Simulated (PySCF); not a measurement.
ClHg (SMILES [Cl][Hg]), doublet, geometry from GFN2-xTB (such geometries of metal compounds can be far from the true shape) (the spin is typed, not shown lowest) (core potentials on Hg).

The PySCF input:
```python
from pyscf import gto, scf

mol = gto.Mole()
mol.atom = '''
    Hg   -0.00000000   -0.00000000   -0.46000934
    Cl    0.00000000    0.00000000    2.16474986
'''
mol.basis = 'def2-svp'
mol.ecp = {'Hg': 'def2-svp'}
mol.spin = 1
mol.verbose = 4
mol.build()

mf = scf.UHF(mol)
mf.kernel()
mf.analyze()
```

Problem. What does this run give for the nuclear repulsion energy, dipole moment?

Solution. 
```yaml
nuclear_repulsion_energy: 68.5473 Eh
dipole_moment: 3.99 D
```

The dipole moment belongs to the state on which the SCF converged, which isn't shown to be the lowest. The nuclear repulsion energy depends only on the geometry and the nuclear charges left by the core potential.
